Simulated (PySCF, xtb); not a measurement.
Ga(H)2(OH)(MeCN) (C2H6GaNO), SMILES CC#N.[OH][GaH2] (of its parts, which are bonded in the computed structure), neutral, multiplicity 1.

Harmonic wavenumbers (cm⁻¹) from GFN2-xTB (xtb 6.7.1) at its own minimum, in rising order: 18, 32, 49, 138, 177, 207, 284, 356, 381, 407, 469, 547, 579, 725, 984, 989, 1010, 1354, 1392, 1394, 1743, 1781, 2376, 3013, 3016, 3017, 3724.

Problem. What does PBE-D3(BJ)/def2-SVP in PySCF 2.14.0 give at its own minimum? (Estimate from the structure and the level; the computed values follow.)

Solution. 3, 37, 62, 161, 179, 292, 368, 386, 457, 510, 633, 653, 707, 823, 956, 993, 995, 1329, 1382, 1382, 1874, 1911, 2338, 2987, 3087, 3088, 3742. Paired by order, the mean absolute difference is 56 cm⁻¹ and the zero-point energies are 43.1 and 44.8 kcal/mol.
